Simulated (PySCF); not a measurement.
The aim was a calculation of BrCl, charge -1, doublet, at the geometry of the source list (a state made from the parent by changing its charge; the spin is typed, not shown lowest) (in this run its highest filled SCF level lies above zero, so its values depend strongly on the basis, on diffuse functions most of all) with CAMB3LYP/pcseg-1 (PySCF).

The PySCF input:
```python
from pyscf import gto, scf, dft

mol = gto.Mole()
mol.atom = '''
    Cl    1.067900    0.000000    0.000000
    Br   -1.067900    0.000000    0.000000
'''
mol.basis = 'pcseg-1'
mol.charge = -1
mol.spin = 1
mol.verbose = 4
mol.build()

mf = dft.UKS(mol)
mf.xc = 'camb3lyp'
mf.disp = 'd3-bj'
mf.kernel()
```

The log (banner, timings and long lists left out):

```
number of shells = 6
number of NR pGTOs = 126
number of NR cGTOs = 45
basis = pcseg-1
ecp = {}

******** <class 'pyscf.dft.uks.UKS'> ********
method = UKS
initial guess = minao
damping factor = 0
level_shift factor = 0
DIIS = <class 'pyscf.scf.diis.CDIIS'>
diis_start_cycle = 1
diis_space = 8
diis_damp = 0
SCF conv_tol = 1e-09
SCF conv_tol_grad = None
SCF max_cycles = 50
direct_scf = True
direct_scf_tol = 1e-13
number electrons alpha = 27  beta = 26
XC library pyscf.dft.libxc version 7.1.2
    S. Lehtola, C. Steigemann, M. J. T. Oliveira, and M. A. L. Marques,  SoftwareX 7, 1–5 (2018)
XC functionals = camb3lyp
    T. Yanai, D. P. Tew, and N. C. Handy,  Chem. Phys. Lett. 393, 51 (2004)
radial grids:
    Treutler-Ahlrichs [JCP 102, 346 (1995); DOI:10.1063/1.469408] (M4) radial grids

becke partition: Becke, JCP 88, 2547 (1988); DOI:10.1063/1.454033
pruning grids: <function nwchem_prune>
grids dens level: 3
symmetrized grids: False
atomic radii adjust function: <function treutler_atomic_radii_adjust>
small_rho_cutoff = 0
Set gradient conv threshold to 3.16228e-05
tot grids = 39304
Traceback (most recent call last):
  File "input.py", line 17, in <module>
  File "<string>", line 2, in kernel
  File "site-packages/pyscf/scf/hf.py", line 2099, in scf
  File "site-packages/pyscf/scf/hf.py", line 133, in kernel
  File "site-packages/pyscf/scf/hf.py", line 311, in energy_tot
  File "site-packages/pyscf/scf/dispersion.py", line 256, in check_disp
ValueError: Unknown dispersion version d3-bj.
```

Question: Why isn't this the intended calculation, and what should change?

Answer: The dispersion key is misspelt. The program stops before any SCF cycle: `ValueError: Unknown dispersion version d3-bj.`. Mend: drop it, as the mended run does, or spell it d3bj.
```diff
 mf.xc = 'camb3lyp'
-mf.disp = 'd3-bj'
 mf.kernel()
```
The mended run converges to -3034.19305 Eh.
